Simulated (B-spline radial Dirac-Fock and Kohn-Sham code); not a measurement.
# X-ray scattering factor of Bk¹²⁺

System: berkelium as Bk¹²⁺ in the configuration 1s2 2s2 2p6 3s2 3p6 3d10 4s2 4p6 4d10 4f14 5s2 5p6 5d10 5f3 6s2 6p2.

These are calculated numbers from a B-spline atomic structure program; the model is Dirac-Fock orbitals of the configuration average with a finite nucleus. f₀ is the Fourier transform of the spherical electron density, S the Waller-Hartree incoherent function, and s = sin θ/λ.

| s (Å⁻¹) | f₀ | S |
| --- | --- | --- |
| 0 | 85.000 | 0.000 |
| 0.04 | 84.709 | 0.281 |
| 0.06 | 84.350 | 0.624 |
| 0.07 | 84.119 | 0.842 |
| 0.08 | 83.854 | 1.090 |
| 0.1 | 83.227 | 1.666 |
| 0.13 | 82.060 | 2.701 |
| 0.16 | 80.650 | 3.891 |
| 0.2 | 78.458 | 5.626 |
| 0.24 | 75.994 | 7.427 |
| 0.3 | 71.992 | 10.089 |
| 0.37 | 67.184 | 13.007 |
| 0.46 | 61.252 | 16.458 |
| 0.57 | 54.819 | 20.386 |
| 0.7 | 48.490 | 24.756 |
| 0.86 | 42.270 | 29.725 |
| 1.06 | 36.212 | 35.272 |
| 1.31 | 30.306 | 41.000 |
| 1.62 | 24.522 | 46.385 |
| 2 | 19.309 | 51.638 |
| 2.47 | 15.427 | 57.156 |
| 3.05 | 12.850 | 62.735 |
| 3.77 | 10.467 | 67.672 |

f₀ starts at the number of electrons, 85, and has fallen to half at s ≈ 0.85 Å⁻¹. The sum of ⟨r²⟩ over the electrons is 24.75 bohr².
